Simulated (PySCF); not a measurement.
Predicted microwave data (PBE0-D3(BJ)/def2-SVP geometry optimisation, gas phase (PySCF)) for one isomer of C9H14:

* Rotational constants: A = 3688, B = 658.9, C = 580.3 MHz
* Dipole components: |μa| = 0.02 D, |μb| = 0.22 D, |μc| = 0.09 D
* Inertial defect: -33.15 u·Å²
* κ: -0.95

**Question.** Which candidate fits, each taken in the one conformer that was computed?
A. `[CH2:1]=[CH:2][C@@H:3]1[C@H:4]2[CH2:5][CH2:6][CH2:7][CH2:8][C@@H:9]12` with C1–C2–C3–C4 36°, C2–C3–C4–C5 140°, C3–C4–C5–C6 54°, C4–C5–C6–C7 49°, C5–C6–C7–C8 -65°
B. `[CH3:1][CH2:2][CH2:3][C:4]1=[CH:5][CH:6]=[CH:7][CH2:8][CH2:9]1` with C1–C2–C3–C4 64°, C2–C3–C4–C5 -112°, C4–C5–C6–C7 -15°, C6–C7–C8–C9 31°, C7–C8–C9–C4 -45°, C3–C4–C9–C8 -152°
C. `[CH3:1][CH2:2][C:3]#[C:4][CH2:5][CH:6]1[CH2:7][CH2:8][CH2:9]1` with C4–C5–C6–C7 171°, C5–C6–C7–C8 -142°, C6–C7–C8–C9 19°, C7–C8–C9–C6 -19°, C5–C6–C9–C8 142°
D. `[CH3:1]/[C:2]1=[CH:3]/[CH2:4][CH2:5]/[CH:6]=[CH:7]\[CH2:8][CH2:9]1` with C2–C3–C4–C5 -75°, C3–C4–C5–C6 98°, C4–C5–C6–C7 -66°, C6–C7–C8–C9 67°
E. `[CH2:1]=[CH:2][C:3](=[CH2:4])[CH:5]1[CH2:6][CH2:7][CH2:8][CH2:9]1` with C1–C2–C3–C4 -175°, C2–C3–C5–C6 73°, C3–C5–C6–C7 163°, C5–C6–C7–C8 -13°, C6–C7–C8–C9 -14°, C7–C8–C9–C5 36°

**Answer.** C. It is CCC#CCC1CCC1, a near-prolate asymmetric top, point group C1. The candidates at the same level (rigid rotor, commonest isotopes):

| SMILES | A (MHz) | B (MHz) | C (MHz) | μa (D) | μb (D) | μc (D) | Δ (u·Å²) | point group | rotor |
| --- | --- | --- | --- | --- | --- | --- | --- | --- | --- |
| C/C1=C/CC/C=C\CC1 | 2428 | 1404 | 984.8 | 0.21 | 0.17 | 0.05 | -55.00 | C1 | asymmetric top |
| CCC#CCC1CCC1 | 3688 | 658.9 | 580.3 | 0.02 | 0.22 | 0.09 | -33.15 | C1 | near-prolate asymmetric top |
| CCCC1=CC=CCC1 | 2970 | 1019 | 950.8 | 0.35 | 0.54 | 0.06 | -134.61 | C1 | near-prolate asymmetric top |
| C=C[C@@H]1[C@H]2CCCC[C@@H]12 | 3520 | 1081 | 945.7 | 0.79 | 0.03 | 0.07 | -76.76 | C1 | asymmetric top |
| C=CC(=C)C1CCCC1 | 2760 | 1140 | 910.3 | 0.32 | 0.10 | 0.02 | -71.27 | C1 | asymmetric top |

`CCCC1=CC=CCC1` has C 64 % too high; `C/C1=C/CC/C=C\CC1` has B 113 % too high; `C=CC(=C)C1CCCC1` has B 73 % too high; `C=C[C@@H]1[C@H]2CCCC[C@@H]12` has B 64 % too high. No structure here is proved a minimum.

Time and hardware: 5 timed runs behind this (PBE0-D3(BJ)/def2-SVP geometry optimisation; inputs of 23 atoms) needed 98 s to 7.9 min of wall time each (median 2.5 min), on one thread of Arm Neoverse V2 (where recorded). Some hosts were shared with other jobs, which can slow a run.
